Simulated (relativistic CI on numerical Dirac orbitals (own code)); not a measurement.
**Inner-shell lines of Mt⁸⁹⁺**

These numbers are calculated, not measured: Dirac-Coulomb-Breit CI, KLI orbitals optimised for each configuration, model QED (radiative potential, 1s self-energy scaled to tabulated hydrogen-like ionisation energies), unscaled Slater integrals (own radial code, finite nucleus).

Configuration list (outside the closed core 1s2 2s2 3s2 3p6): 2p⁶3d², 2p⁵3d³, 2p⁵3d²4s, 2p⁵3d²4d. Levels of other configurations are missing.

The table holds the strongest lines. The upper levels have an inner-shell vacancy. Auger decay, open to those above the ionisation limit, is not computed, and radiative decays to configurations outside the model are missing too. Absolute energies can be off by a few tenths of a per cent, so close lines can change order. LS names give the leading component, which can be well under half, for lower levels too. Brackets number the levels in order of energy.

| λ (Å) | Upper | Lower | A (s⁻¹) | gA (s⁻¹) |
| --- | --- | --- | --- | --- |
| 0.603702 | 2p⁵3d³ ³G°5 [71] | 2p⁶3d² ³F4 [7] | 2.56e+15 | 2.82e+16 |
| 0.603266 | 2p⁵3d³ ³F°4 [49] | 2p⁶3d² ³F3 [3] | 3.56e+15 | 3.20e+16 |
| 0.602853 | 2p⁵3d³ ¹H°5 [58] | 2p⁶3d² ¹G4 [5] | 4.61e+15 | 5.07e+16 |
| 0.602694 | 2p⁵3d³ ³D°1 [30] | 2p⁶3d² ³F2 [1] | 1.18e+16 | 3.54e+16 |
| 0.602589 | 2p⁵3d³ ³F°2 [31] | 2p⁶3d² ³F2 [1] | 1.06e+16 | 5.32e+16 |
| 0.602552 | 2p⁵3d³ ³G°3 [32] | 2p⁶3d² ³F2 [1] | 1.11e+16 | 7.79e+16 |
| 0.602474 | 2p⁵3d³ ¹P°1 [35] | 2p⁶3d² ³P0 [2] | 1.18e+16 | 3.53e+16 |
| 0.602337 | 2p⁵3d³ ³D°3 [78] | 2p⁶3d² ¹D2 [8] | 4.74e+15 | 3.32e+16 |
| 0.602252 | 2p⁵3d³ ³D°2 [57] | 2p⁶3d² ³F3 [3] | 6.99e+15 | 3.50e+16 |
| 0.602249 | 2p⁵3d³ ¹G°4 [63] | 2p⁶3d² ¹G4 [5] | 1.32e+16 | 1.18e+17 |
| 0.602215 | 2p⁵3d³ ³F°4 [76] | 2p⁶3d² ³F4 [7] | 1.16e+16 | 1.04e+17 |
| 0.602028 | 2p⁵3d³ ¹F°3 [66] | 2p⁶3d² ¹G4 [5] | 1.21e+16 | 8.48e+16 |
| 0.602024 | 2p⁵3d³ ³P°1 [67] | 2p⁶3d² ³P1 [6] | 9.42e+15 | 2.83e+16 |
| 0.601997 | 2p⁵3d³ ³D°2 [65] | 2p⁶3d² ³P2 [4] | 7.25e+15 | 3.63e+16 |
| 0.601933 | 2p⁵3d³ ³F°3 [60] | 2p⁶3d² ³F3 [3] | 7.77e+15 | 5.44e+16 |
| 0.601844 | 2p⁵3d³ ¹P°1 [80] | 2p⁶3d² ¹D2 [8] | 8.61e+15 | 2.58e+16 |
| 0.601627 | 2p⁵3d³ ³D°3 [79] | 2p⁶3d² ³F4 [7] | 1.27e+16 | 8.87e+16 |
| 0.467834 | 2p⁵3d²4d ³G°3 [175] | 2p⁶3d² ³F2 [1] | 3.91e+15 | 2.74e+16 |
| 0.467397 | 2p⁵3d²4d ¹H°5 [295] | 2p⁶3d² ¹G4 [5] | 2.37e+15 | 2.61e+16 |
| 0.422252 | 2p⁵3d³ ³F°2 [392] | 2p⁶3d² ³F2 [1] | 6.61e+15 | 3.30e+16 |
| 0.422044 | 2p⁵3d³ ¹G°4 [402] | 2p⁶3d² ¹G4 [5] | 1.02e+16 | 9.19e+16 |
| 0.421987 | 2p⁵3d³ ³H°4 [412] | 2p⁶3d² ³F4 [7] | 5.00e+15 | 4.50e+16 |
| 0.421983 | 2p⁵3d³ ³F°3 [401] | 2p⁶3d² ³P2 [4] | 6.63e+15 | 4.64e+16 |
| 0.421925 | 2p⁵3d³ ³S°1 [403] | 2p⁶3d² ³P2 [4] | 9.82e+15 | 2.95e+16 |
| 0.421908 | 2p⁵3d³ ³D°1 [393] | 2p⁶3d² ³F2 [1] | 1.10e+16 | 3.31e+16 |
| 0.421859 | 2p⁵3d³ ³D°2 [400] | 2p⁶3d² ³F3 [3] | 9.68e+15 | 4.84e+16 |
| 0.421731 | 2p⁵3d³ ³F°3 [401] | 2p⁶3d² ³F3 [3] | 3.64e+15 | 2.55e+16 |
| 0.42173 | 2p⁵3d³ ¹G°4 [402] | 2p⁶3d² ³F3 [3] | 2.97e+15 | 2.67e+16 |
| 0.421726 | 2p⁵3d³ ³G°5 [415] | 2p⁶3d² ³F4 [7] | 8.61e+15 | 9.47e+16 |
| 0.421704 | 2p⁵3d³ ³D°3 [417] | 2p⁶3d² ³F4 [7] | 6.17e+15 | 4.32e+16 |
| 0.421691 | 2p⁵3d³ ³F°2 [420] | 2p⁶3d² ¹D2 [8] | 6.74e+15 | 3.37e+16 |
| 0.421683 | 2p⁵3d³ ³G°4 [418] | 2p⁶3d² ³F4 [7] | 3.77e+15 | 3.39e+16 |
| 0.421672 | 2p⁵3d³ ³D°3 [421] | 2p⁶3d² ¹D2 [8] | 6.65e+15 | 4.65e+16 |
| 0.421654 | 2p⁵3d³ ³P°2 [405] | 2p⁶3d² ³P1 [6] | 5.25e+15 | 2.63e+16 |
| 0.421567 | 2p⁵3d³ ³F°3 [404] | 2p⁶3d² ¹G4 [5] | 6.42e+15 | 4.49e+16 |

Timing: the calculation behind this needed 1.4 s of wall time on one thread (processor not recorded).
